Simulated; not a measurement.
Ga(NMe3)F3 (C3H9F3GaN). The state is a singlet with charge 0. Geometry PBE-D4/def2-SVP; atoms count from 1.

```xyz
17

Ga    0.216    1.808   -0.481
N    -0.021   -0.177    0.047
C    -1.421   -0.344    0.504
C     0.260   -0.988   -1.161
C     0.946   -0.460    1.133
H    -1.616   -1.397    0.803
H    -2.100   -0.052   -0.319
H    -1.597    0.332    1.362
H    -0.444   -0.690   -1.960
H     1.290   -0.772   -1.501
H     0.151   -2.072   -0.943
H     1.967   -0.254    0.761
H     0.737    0.220    1.980
H     0.869   -1.517    1.466
F    -0.152    2.603    1.067
F    -1.007    1.953   -1.765
F     1.920    1.807   -0.995
```

Question: Estimate the Mulliken populations from the PBE0/def2-TZVP orbitals of the program.

Answer: 
```csv
atom,charge (e)
Ga1,0.88
N2,-0.02
C3,-0.36
C4,-0.36
C5,-0.36
H6,0.13
H7,0.18
H8,0.18
H9,0.18
H10,0.18
H11,0.13
H12,0.18
H13,0.18
H14,0.13
F15,-0.42
F16,-0.42
F17,-0.42
```
Mulliken values depend strongly on the basis.

Question: And the Mayer bond orders between heavy atoms (over 0.3)?

Answer: Ga1–N2 0.54 (2.07 Å); Ga1–F15 0.92 (1.78 Å); Ga1–F16 0.92 (1.78 Å); Ga1–F17 0.92 (1.78 Å); N2–C3 0.96 (1.48 Å); N2–C4 0.96 (1.48 Å); N2–C5 0.96 (1.48 Å).
